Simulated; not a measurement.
A set of 12 reactions (group exchange), with CCSD(T)/CBS values in kJ/mol:

| reaction | ΔE |
| --- | --- |
| `[SiH3]C(Br)Br` + `F/C=C\S` → `[SiH3]/C=C\S` + `FC(Br)Br` | 11.5 |
| `C=[C](C)[AlH2]` + `C=C(O)[SiH2]O` → `C=[C]([AlH2])[SiH2]O` + `C=C(C)O` | -31.0 |
| `[AlH2][O][GaH2]` + `C=C` → `C=[CH][GaH2]` + `[OH][AlH2]` | 81.9 |
| `CB(O)CN` + `C=N` → `N=CCN` + `CBO` | 2.6 |
| `O=C=[N][InH2]` + `CC=O` → `C[C](=O)[InH2]` + `N=C=O` | 107.6 |
| `[CH3][Al]([NH2])[Cl]` + `CCC(C)(C)S` → `[NH2][Al]([SH])[Cl]` + `CCC(C)(C)C` | -106.9 |
| `FCCBS` + `C=CC(C)C` → `CC(C)BS` + `C=CCCF` | 9.3 |
| `FCCBS` + `[F][GaH2]` → `F[CH2][GaH][F]` + `CBS` | -9.4 |
| `[CH3][AlH][SH]` + `C[B](F)[GeH3]` → `[CH3][AlH][B](F)[GeH3]` + CH₃SH | 237.3 |
| `B[SiH2][B](O)[AlH2]` + `ClCCCl` → `B[SiH2]CCl` + `O[B]([AlH2])CCl` | -67.6 |
| `CB(Cl)O[SiH3]` + SiH₄ → `CB([SiH3])Cl` + `O[SiH3]` | 163.0 |
| `OCNBCl` + `[Cl][SnH3]` → `O[CH2][SnH2][Cl]` + `NBCl` | -22.4 |

Calculated with an electronic-structure code (gas phase, PBE0-D4/def2-TZVP geometries, no zero-point term in ΔE). CBS: MP2 limit from def2 TZ/QZ plus the TZ coupled-cluster correction, frozen cores. This one scheme is used for every species. Double bonds are as drawn, so ΔE can hold a change between cis and trans. DFT in def2-TZVPP. B3LYP here is the variant with VWN-RPA as its local correlation; programs differ in this. def2 core potentials past Kr. For Br, Ga, Ge, In, Sn outer-core shells are correlated without core-valence functions, which leaves a few kJ/mol of doubt a bond. Scalar relativity is left out up to krypton. One conformer a species, not always the lowest. Close contacts that the SMILES don't draw, and that count in the energies: Cl···B 2.22 Å in `B[SiH2]CCl`; Cl···Al 2.60 Å in `O[B]([AlH2])CCl`.

Problem. Give the mean, mean absolute and largest difference (level minus CCSD(T)/CBS, kJ/mol) for: PBE-D4, r2SCAN-D4, B3LYP-D4, ωB97M-V, r2SCAN, B3LYP, HF/def2-TZVPP, CCSD/def2-TZVPP, CCSD(T)/def2-TZVPP, HF/def2-QZVPP, MP2/def2-QZVPP, SCS-MP2/def2-QZVPP, HF/CBS(def2), MP2/CBS(def2). (Estimate.)

Solution. The program gave:
| level | mean | mean absolute | largest |
| --- | --- | --- | --- |
| PBE-D4 | -2.7 | 8.2 | -22.8 |
| r2SCAN-D4 | 0.7 | 5.1 | 13.3 |
| B3LYP-D4 | 0.7 | 4.4 | 9.4 |
| ωB97M-V | 0.2 | 3.8 | -11.5 |
| r2SCAN | 0.7 | 5.1 | 13.6 |
| B3LYP | 0.8 | 4.9 | 14.6 |
| HF/def2-TZVPP | 6.6 | 11.1 | 27.6 |
| CCSD/def2-TZVPP | 1.8 | 2.8 | 7.1 |
| CCSD(T)/def2-TZVPP | 1.1 | 2.1 | 6.8 |
| HF/def2-QZVPP | 6.9 | 11.2 | 28.1 |
| MP2/def2-QZVPP | 0.5 | 3.6 | -11.8 |
| SCS-MP2/def2-QZVPP | 1.4 | 3.3 | 8.2 |
| HF/CBS(def2) | 7.0 | 11.2 | 28.2 |
| MP2/CBS(def2) | -0.1 | 3.7 | -12.2 |

The largest T1 diagnostic in the set is 0.020, for `B[SiH2][B](O)[AlH2]` (customary mark 0.02).

CCSD(T)/CBS is a level of theory with its own doubt, and the functionals carry their triple-zeta basis error, so these figures describe this set and don't rank the functionals.

Wall-clock times of runs on species here (4 to 20 atoms): PBE-D4/def2-TZVPP single point (47 runs), 0.4 to 6 s each on 2 to 4 threads, plus one NVIDIA H100 GPU for 2 of the runs; B3LYP-D4/def2-TZVPP single point (47 runs), 0.5 to 11 s each on 2 to 4 threads, plus one NVIDIA H100 GPU for 2 of the runs; B97M-V/def2-TZVPP single point (37 runs), 0.9 to 23 s each on 2 to 4 threads, plus one NVIDIA H100 GPU for 2 of the runs; CCSD(T)/def2-QZVPP single point (9 runs), 7 to 30 s each on 2 to 4 threads, plus one NVIDIA H100 GPU for 4 of the runs; PBE0-D4/def2-TZVP relaxation (47 runs), 2 s to 4.2 min each on 2 to 4 threads, plus one NVIDIA H100 GPU for 2 of the runs; PBE0-D4/def2-TZVP vibrational analysis (35 runs), 7.5 s to 7.9 min each on 2 to 4 threads. They ran on various AMD EPYC, Arm Neoverse and Intel Xeon processors (where recorded). Some hosts and some GPUs were shared, so the times are rough. The program was a development build.
